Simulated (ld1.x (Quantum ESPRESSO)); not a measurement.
**Logarithmic derivatives: Ir (Z = 77), TM**

- Element: Ir
- Generator: ld1.x (Quantum ESPRESSO) 7.5
- Type: norm-conserving Troullier–Martins (Kleinman–Bylander form)
- Functional: PBE
- Relativity: fully relativistic
- Frozen core: [Kr] 4d10
- Valence charge: 31
- Reference configuration: 4f14 5s2 5p6 5d8 6s1 6p0
- Partial waves: 5p (bound): rc 1.35 bohr; 5d (bound): rc 1.50 bohr; 4f (bound): rc 1.00 bohr; 5s (bound): rc 1.30 bohr
- Local potential: the s channel
- Core correction: a·sin(br)/r model core inside 0.95 bohr

Open shells are filled in proportion to 2j + 1 (rel_dist='average').

Occupied shells without a wave of their own: 6s. They enter only through the test configuration that unscreens the potential, and ld1.x also counts them in the model core charge.

The phase is arctan(r·u′/u) with u = r·R(r), unwrapped; energies in Ry, scanned from -9 to 5 Ry. A pole is an energy at which the radial function vanishes at the test radius. The pseudo phase is shifted by a multiple of π to meet the all-electron one at the reference energy, and phase errors are pseudo minus all-electron; the curves can meet again beyond the range given. Levels narrower than the energy grid can be missing from the lists of poles.

```json
{"channel": "s", "radius (bohr)": "1.65", "reference energy (Ry)": "-7.00", "poles, all-electron": "-6.21", "poles, pseudo": "-6.21", "unbroken range about the reference energy with phases within 0.05 rad": "below -0.4", "phase error 1 Ry above the reference energy (rad)": "-0.001"}
{"channel": "p1/2", "radius (bohr)": "1.65", "reference energy (Ry)": "-4.56", "poles, all-electron": "-3.36", "poles, pseudo": "-3.38", "unbroken range about the reference energy with phases within 0.05 rad": "below 1.2", "phase error 1 Ry above the reference energy (rad)": "-0.002"}
{"channel": "p3/2", "radius (bohr)": "1.65", "reference energy (Ry)": "-3.57", "poles, all-electron": "-1.84", "poles, pseudo": "-1.86", "unbroken range about the reference energy with phases within 0.05 rad": "below 3.9", "phase error 1 Ry above the reference energy (rad)": "-0.001"}
{"channel": "d3/2", "radius (bohr)": "1.65", "reference energy (Ry)": "-0.45", "poles, all-electron": "2.98", "poles, pseudo": "2.96", "unbroken range about the reference energy with phases within 0.05 rad": "the whole range", "phase error 1 Ry above the reference energy (rad)": "-0.000"}
{"channel": "d5/2", "radius (bohr)": "1.65", "reference energy (Ry)": "-0.37", "poles, all-electron": "3.31", "poles, pseudo": "3.27", "unbroken range about the reference energy with phases within 0.05 rad": "the whole range", "phase error 1 Ry above the reference energy (rad)": "-0.001"}
{"channel": "f5/2", "radius (bohr)": "1.65", "reference energy (Ry)": "-4.49", "poles, all-electron": "-4.43", "poles, pseudo": "-4.43", "unbroken range about the reference energy with phases within 0.05 rad": "below 2.4", "phase error 1 Ry above the reference energy (rad)": "+0.000"}
{"channel": "f7/2", "radius (bohr)": "1.65", "reference energy (Ry)": "-4.26", "poles, all-electron": "-4.20", "poles, pseudo": "-4.20", "unbroken range about the reference energy with phases within 0.05 rad": "below 2.5", "phase error 1 Ry above the reference energy (rad)": "+0.000"}
```

A Bessel basis up to 400 Ry misses an occupied level by 2.12 Ry, so cutoffs and ghosts were not judged. The potential misses its own reference levels by up to 0.5 eV. ld1.x takes every shell without a wave as core, so the model core holds the 6s electrons as well and exchange and correlation see them twice. This cancels in the reference configuration, but the file is broken for other ones, and its errors say nothing about a proper core correction.

Phases in the d5/2 channel:

```json
{"E (Ry)": "-9.00", "all-electron": "1.351", "pseudo": "1.351"}
{"E (Ry)": "-8.52", "all-electron": "1.344", "pseudo": "1.343"}
{"E (Ry)": "-8.04", "all-electron": "1.335", "pseudo": "1.335"}
{"E (Ry)": "-7.56", "all-electron": "1.326", "pseudo": "1.325"}
{"E (Ry)": "-7.08", "all-electron": "1.315", "pseudo": "1.315"}
{"E (Ry)": "-6.60", "all-electron": "1.303", "pseudo": "1.303"}
{"E (Ry)": "-6.12", "all-electron": "1.290", "pseudo": "1.289"}
{"E (Ry)": "-5.64", "all-electron": "1.273", "pseudo": "1.272"}
{"E (Ry)": "-5.16", "all-electron": "1.254", "pseudo": "1.253"}
{"E (Ry)": "-4.68", "all-electron": "1.230", "pseudo": "1.230"}
{"E (Ry)": "-4.20", "all-electron": "1.201", "pseudo": "1.200"}
{"E (Ry)": "-3.72", "all-electron": "1.164", "pseudo": "1.163"}
{"E (Ry)": "-3.24", "all-electron": "1.115", "pseudo": "1.113"}
{"E (Ry)": "-2.76", "all-electron": "1.046", "pseudo": "1.044"}
{"E (Ry)": "-2.28", "all-electron": "0.944", "pseudo": "0.942"}
{"E (Ry)": "-1.80", "all-electron": "0.780", "pseudo": "0.779"}
{"E (Ry)": "-1.32", "all-electron": "0.497", "pseudo": "0.496"}
{"E (Ry)": "-0.84", "all-electron": "0.019", "pseudo": "0.019"}
{"E (Ry)": "-0.36", "all-electron": "-0.547", "pseudo": "-0.547"}
{"E (Ry)": "0.12", "all-electron": "-0.946", "pseudo": "-0.946"}
{"E (Ry)": "0.60", "all-electron": "-1.175", "pseudo": "-1.176"}
{"E (Ry)": "1.08", "all-electron": "-1.312", "pseudo": "-1.313"}
{"E (Ry)": "1.56", "all-electron": "-1.401", "pseudo": "-1.403"}
{"E (Ry)": "2.04", "all-electron": "-1.464", "pseudo": "-1.466"}
{"E (Ry)": "2.52", "all-electron": "-1.512", "pseudo": "-1.514"}
{"E (Ry)": "3.00", "all-electron": "-1.550", "pseudo": "-1.552"}
{"E (Ry)": "3.48", "all-electron": "-1.581", "pseudo": "-1.584"}
{"E (Ry)": "3.96", "all-electron": "-1.609", "pseudo": "-1.612"}
{"E (Ry)": "4.44", "all-electron": "-1.633", "pseudo": "-1.637"}
{"E (Ry)": "4.92", "all-electron": "-1.656", "pseudo": "-1.661"}
```

The calculation behind this needed 2.8 s of wall time on one thread (processor not recorded).
